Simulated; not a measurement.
Reactions of `C[O][Al]([CH3])[Cl]`.

Computed with an electronic-structure code on PBE0-D4/def2-TZVP structures; ΔE is electronic, products minus reactants. CCSD(T)/CBS is the MP2 limit (def2-TZVPP, def2-QZVPP) plus CCSD(T) − MP2 in def2-TZVPP, frozen cores. This one scheme is used for every species, atoms too. For atomizations the MP2-based limit and the directly extrapolated one differ by several kJ/mol either way, and by 10 to 25 for some Ge, Se and Sn compounds, so smaller differences from it don't rank the levels. DFT in def2-TZVPP. Open shells (•) are unrestricted, without spin–orbit coupling. Spin–orbit coupling would lower the free atoms: a little for Al, C, Cl, O. For Ga outer-core shells are correlated without core-valence functions, so the limit isn't a true one: a few kJ/mol of doubt a bond, and 10 to 20 or more in all where bonds break to atoms. Scalar relativity is left out up to krypton. One conformer a species, not always the lowest.

```json
{"reaction": "`C[O][Al]([CH3])[Cl]` → `C[O][Al][CH3]`• + Cl•", "CCSD(T)/CBS(def2) (eV)": "5.44"}
{"reaction": "`C[O][Al]([CH3])[Cl]` → Al• + 2 C• + Cl• + 6 H• + O•", "CCSD(T)/CBS(def2) (eV)": "42.86"}
{"reaction": "`C[O][Al]([CH3])[Cl]` + `B[CH2][GaH2]` → `[CH3][Al]([Cl])[GaH2]` + `BCOC`", "CCSD(T)/CBS(def2) (eV)": "?"}
{"reaction": "`C[O][Al]([CH3])[Cl]` → `C[O][AlH][Cl]` + `[CH2]` (triplet)", "CCSD(T)/CBS(def2) (eV)": "5.02"}
{"reaction": "`C[O][Al]([CH3])[Cl]` + H₂ → `C[O][AlH][Cl]` + CH₄", "CCSD(T)/CBS(def2) (eV)": "-0.19"}
{"reaction": "`C[O][Al]([CH3])[Cl]` + `N=C=O` → `[CH3][Al]([Cl])[N]=C=O` + CH₃OH", "CCSD(T)/CBS(def2) (eV)": "?"}
{"reaction": "`C[O][Al]([CH3])[Cl]` + NH₃ → `[CH3][Al]([NH2])[Cl]` + CH₃OH", "CCSD(T)/CBS(def2) (eV)": "0.46"}
{"reaction": "`C[O][Al]([CH3])[Cl]` + HCl → `C[O][Al]([Cl])[Cl]` + CH₄", "CCSD(T)/CBS(def2) (eV)": "-1.59"}
{"reaction": "`C[O][Al]([CH3])[Cl]` → `C[O][Al][Cl]`• + `[CH3]`•", "CCSD(T)/CBS(def2) (eV)": "3.83"}
{"reaction": "`C[O][Al]([CH3])[Cl]` + H–F → `C[O][Al]([F])[Cl]` + CH₄", "CCSD(T)/CBS(def2) (eV)": "?"}
```

**Question.** Fill in the missing values. (An estimate is asked.)

**Answer.** Computed: `C[O][Al]([CH3])[Cl]` + `B[CH2][GaH2]` → `[CH3][Al]([Cl])[GaH2]` + `BCOC`: +2.37 eV; `C[O][Al]([CH3])[Cl]` + `N=C=O` → `[CH3][Al]([Cl])[N]=C=O` + CH₃OH: -0.08 eV; `C[O][Al]([CH3])[Cl]` + H–F → `C[O][Al]([F])[Cl]` + CH₄: -1.78 eV.

Largest T1 diagnostic: 0.018, for Al•.

Wall-clock times of runs on species here (2 to 11 atoms): PBE0-D4/def2-TZVPP single point (20 runs), 0.05 to 5.5 s each on 2 to 4 threads; PBE0-D4/def2-TZVP relaxation (20 runs), 0.15 s to 3 min each on 2 to 4 threads, plus one NVIDIA H100 GPU for one of the runs; MP2/def2-QZVPP single point (10 runs), 14 to 34 s each on 2 to 4 threads; PBE0-D4/def2-TZVP vibrational analysis (20 runs), 0.15 s to 4.3 min each on 2 to 4 threads, plus one NVIDIA H100 GPU for one of the runs. They ran on various AMD EPYC and Arm Neoverse processors (where recorded). Some hosts and some GPUs were shared with other jobs. The program was a development build.
